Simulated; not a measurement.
Gas-phase electronic energies from the program, PBE0-D4/def2-TZVP geometries. CCSD(T)/CBS is the MP2 limit (def2-TZVPP, def2-QZVPP) plus CCSD(T) − MP2 in def2-TZVPP, frozen cores. Functionals use def2-TZVPP. For Ge outer-core shells are correlated without core-valence functions, which leaves a few kJ/mol of doubt a bond. Scalar relativity is left out up to krypton.

Consider the redistribution: `Cl[Si]1(Cl)CC1` + `[CH3][GeH]([Cl])[C]#N` → `C[Si]1(Cl)CC1` + `N#[C][GeH]([Cl])[Cl]`.

`Cl[Si]1(Cl)CC1`:

Cartesian coordinates in Å:
```
Cl 2.708 0.281 -0.150
Si 0.817 -0.417 -0.396
Cl 0.815 -2.082 -1.560
C -0.433 -0.189 0.897
C -0.598 0.716 -0.397
H -1.208 -0.934 1.047
H -0.184 0.345 1.809
H -0.447 1.780 -0.243
H -1.471 0.501 -1.006
```

`[CH3][GeH]([Cl])[C]#N`:

Cartesian coordinates in Å:
```
C -0.713 0.870 -0.716
Ge 0.313 0.002 0.669
Cl 2.308 0.788 0.694
C 0.493 -1.869 0.238
N 0.561 -2.985 -0.038
H -1.711 0.433 -0.764
H -0.213 0.735 -1.675
H -0.793 1.935 -0.497
H -0.247 0.091 2.089
```

`C[Si]1(Cl)CC1`:

```xyz
12

C     1.314   -0.053    1.346
Si   -0.245    0.337    0.428
Cl   -1.488    1.536    1.537
C    -1.020   -0.797   -0.776
C    -0.339    0.478   -1.391
H     1.095   -0.576    2.279
H     1.864    0.860    1.583
H     1.948   -0.692    0.727
H    -0.553   -1.748   -1.017
H    -2.101   -0.835   -0.867
H     0.541    0.297   -2.002
H    -1.017    1.192   -1.847
```

`N#[C][GeH]([Cl])[Cl]`:

```xyz
6

N    -1.717    0.291    1.847
C    -0.958    0.133    0.996
Ge    0.280   -0.163   -0.435
Cl    2.153   -0.625    0.447
Cl    0.429    1.658   -1.515
H    -0.187   -1.294   -1.341
```

```json
{"level": "PBE-D4", "ΔE (kcal/mol)": "4.8", "difference from CCSD(T)/CBS": "-1.5"}
{"level": "PBE0-D4", "ΔE (kcal/mol)": "5.0", "difference from CCSD(T)/CBS": "-1.3"}
{"level": "ωB97M-V", "ΔE (kcal/mol)": "5.2", "difference from CCSD(T)/CBS": "-1.1"}
{"level": "PBE", "ΔE (kcal/mol)": "4.9", "difference from CCSD(T)/CBS": "-1.4"}
{"level": "HF/def2-TZVPP", "ΔE (kcal/mol)": "4.7", "difference from CCSD(T)/CBS": "-1.6"}
{"level": "SCS-MP2/def2-TZVPP", "ΔE (kcal/mol)": "5.7", "difference from CCSD(T)/CBS": "-0.6"}
{"level": "CCSD/def2-TZVPP", "ΔE (kcal/mol)": "5.6", "difference from CCSD(T)/CBS": "-0.7"}
{"level": "HF/def2-QZVPP", "ΔE (kcal/mol)": "4.7", "difference from CCSD(T)/CBS": "-1.6"}
{"level": "SCS-MP2/def2-QZVPP", "ΔE (kcal/mol)": "6.1", "difference from CCSD(T)/CBS": "-0.2"}
{"level": "HF/CBS(def2)", "ΔE (kcal/mol)": "4.7", "difference from CCSD(T)/CBS": "-1.6"}
{"level": "CCSD(T)/CBS", "ΔE (kcal/mol)": "6.3", "difference from CCSD(T)/CBS": "0"}
```

Largest T1 diagnostic among the species: 0.011.

In def2-TZVPP, CCSD(T) changes the Hartree–Fock value by +0.9 kcal/mol (the triples alone add −0.0 kcal/mol) and MP2 changes it by +1.4 kcal/mol.

CCSD(T)/CBS has its own doubt, a few kJ/mol and more with outer-core shells, so smaller differences from it don't rank the levels.

Wall-clock times of runs on species here (6 to 12 atoms): PBE-D4/def2-TZVPP single point (4 runs), 0.75 to 3 s each; PBE0-D4/def2-TZVPP single point (4 runs), 1.1 to 3.9 s each; wB97M-V/def2-TZVPP single point (4 runs), 3.2 to 15 s each; PBE0-D4/def2-TZVP relaxation (4 runs), 7.5 to 29 s each; CCSD(T)/def2-TZVPP single point (4 runs), 27 s to 2.7 min each; PBE0-D4/def2-TZVP vibrational analysis (3 runs), 34 s to 2.7 min each. They ran on 4 threads of various AMD EPYC and Arm Neoverse processors. The hosts were shared, so the times are rough. The program was a development build.
